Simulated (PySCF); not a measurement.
PBE against B3LYP for molecules with a metal or metalloid centre: dipole moment.

Values in D, from PySCF. Where two bases are given, the first is that of PBE. B3LYP is a level with its own limits.

```
system                                     basis   PBE  B3LYP  PBE − B3LYP
-------------------------------------  ---------  ----  -----  -----------
In(F)(Vi)2 singlet                     def2-TZVP  3.40   3.56        -0.16
In(Me)2(nBu) singlet                    def2-SVP  0.06   0.05         0.00
In(Cl)(Br)(Vi) singlet                 def2-TZVP  3.69   3.75        -0.06
Ge(H)3(Me) singlet                     def2-TZVP  0.72   0.70         0.02
Ge(OH)(OMe) singlet                    def2-TZVP  1.48   1.36         0.11
Al(H)3(NH3) singlet                    def2-TZVP  5.44   5.47        -0.03
[SiH3]C[Si](Cl)(Cl)Cl singlet          def2-TZVP  1.86   1.92        -0.06
Ga(H)2(SiH3) singlet                   def2-TZVP  0.10   0.10         0.00
Si(Cl)3(Et) singlet                    def2-TZVP  2.16   2.19        -0.03
F[SiH2]c1ccc([SiH2]F)cc1 singlet        def2-SVP  0.00   0.00         0.00
Si(Me)(Cl)3 singlet                    def2-TZVP  1.99   2.02        -0.03
Al(Vi)(OH)2 singlet                    def2-TZVP  1.67   1.75        -0.08
Pb(Br)(OH) singlet                     def2-TZVP  5.09   5.39        -0.30
Sn(F)(Cl)(NH2)2 singlet                def2-TZVP  2.06   2.05         0.01
In(F)(Br)(NH2) singlet                 def2-TZVP  3.24   3.31        -0.06
[Cl][Ge]([Cl])([Cl])[O][GeH3] singlet  def2-TZVP  2.31   2.36        -0.06
CC(C)[SiH2]c1ccccc1 singlet             def2-SVP  0.75   0.70         0.04
OB(O)CCc1cccs1 singlet                  def2-SVP  1.21   1.30        -0.09
C=C[SiH2]O[SiH3] singlet               def2-TZVP  0.79   0.77         0.01
OB(O)/C=C\c1ccco1 singlet               def2-SVP  2.68   2.81        -0.13
[GeH3][SiH2]CBr singlet                def2-TZVP  1.64   1.78        -0.14
N[SiH2][SiH2]c1ccco1 singlet            def2-SVP  1.69   1.64         0.05
CC[SiH2]C singlet                      def2-TZVP  0.71   0.65         0.06
C#C[SiH2]CC=C singlet                  def2-TZVP  0.45   0.42         0.03
```

The mean difference from B3LYP is -0.04 D (median -0.03) and the mean absolute one 0.06 D (median 0.05); PBE lies above in 10 and below in 14 of 24 cases. It is closest for F[SiH2]c1ccc([SiH2]F)cc1 singlet (0.00), Ga(H)2(SiH3) singlet (0.00), In(Me)2(nBu) singlet (0.00) and furthest off for Pb(Br)(OH) singlet (-0.30), In(F)(Vi)2 singlet (-0.16), [GeH3][SiH2]CBr singlet (-0.14).
